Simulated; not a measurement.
Ge4+, 28 electrons, occupied as [Ar] 3d10. Calculated with a radial shooting solver on a logarithmic mesh with Libxc functionals: scalar-relativistic Kohn-Sham, BP86, spin-unpolarised, spherical densities, finite nucleus; Fermi nuclear charge, rms radius 4.0742 fm.

Unscreened Slater integrals over Kohn-Sham orbitals (eV).

integral,value
"F0(3d,3d)",35.038
"F2(3d,3d)",16.429
"F4(3d,3d)",10.263
"F0(3d,3p)",36.357
"F2(3d,3p)",17.298
"G1(3d,3p)",21.207
"G3(3d,3p)",12.979
"F0(3d,3s)",36.911
"G2(3d,3s)",16.138
"F0(3d,2p)",48.330
"F2(3d,2p)",10.051
"G1(3d,2p)",7.7825
"G3(3d,2p)",4.4299
"F0(3p,3p)",38.077
"F2(3p,3p)",19.038
"F0(3p,3s)",38.654
"G1(3p,3s)",25.565
"F0(3p,2p)",51.715
"F2(3p,2p)",10.520
"G0(3p,2p)",4.0515
"G2(3p,2p)",4.2884
"F0(3s,3s)",39.289
"F0(3s,2p)",52.321
"G1(3s,2p)",4.3295
"F0(2p,2p)",135.23
"F2(2p,2p)",63.879

The calculation behind this took 0.11 s on one thread (processor not recorded).
